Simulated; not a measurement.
Isolated molecules relaxed with PBE0-D4/def2-TZVP; ΔE leaves out vibrations. CBS: MP2 limit from def2 TZ/QZ plus the TZ coupled-cluster correction, frozen cores. For Se outer-core shells are correlated without core-valence functions, which leaves a few kJ/mol of doubt a bond. Scalar relativity is left out up to krypton. Each species was taken in one conformer, which may not be the lowest.

`C[Se]BCl` + `FC(F)(F)[SiH2]Cl` → `C[Se]B(Cl)Cl` + `FC(F)(F)[SiH3]`  (redistribution)

| species | MP2/def2-SVP energy (Eh) |
| --- | --- |
| `C[Se]BCl` | -2924.39156 |
| `FC(F)(F)[SiH2]Cl` | -1086.22628 |
| `C[Se]B(Cl)Cl` | -3383.34746 |
| `FC(F)(F)[SiH3]` | -627.27452 |

Problem. Work out ΔE.

Solution. ΔE = (-3383.34746) + (-627.27452) − (-2924.39156) − (-1086.22628) = -0.00414 Eh = -10.9 kJ/mol. CCSD(T)/CBS gives +12.6 kJ/mol.

Largest T1 diagnostic among the species: 0.013.

The D4 term adds −4.0 kJ/mol with B3LYP and −1.9 kJ/mol with PBE0; it sums over pairs of atoms, weighted by their polarisabilities, and B3LYP, whose exchange is more repulsive, gets the larger term. At CCSD(T), def2-SVP lies −21.6 kJ/mol from the extrapolated value and def2-TZVPP −2.3 kJ/mol. In def2-TZVPP, CCSD(T) changes the Hartree–Fock value by −13.6 kJ/mol (the triples alone add −2.8 kJ/mol) and MP2 changes it by −16.2 kJ/mol.

B3LYP here is the variant with VWN-RPA as its local correlation; programs differ in this.

Wall times of runs on species here (8 atoms): PBE0-D4/def2-TZVPP single point (4 runs), 1.7 to 4.9 s each; CCSD(T)/def2-SVP single point (4 runs), 2.7 to 9 s each; CCSD(T)/def2-TZVPP single point (4 runs), 67 s to 4.9 min each; PBE0-D4/def2-TZVP vibrational analysis (4 runs), 59 s to 3.5 min each. They ran on 4 threads of various Arm Neoverse processors. The hosts were shared, and the program was a development build.
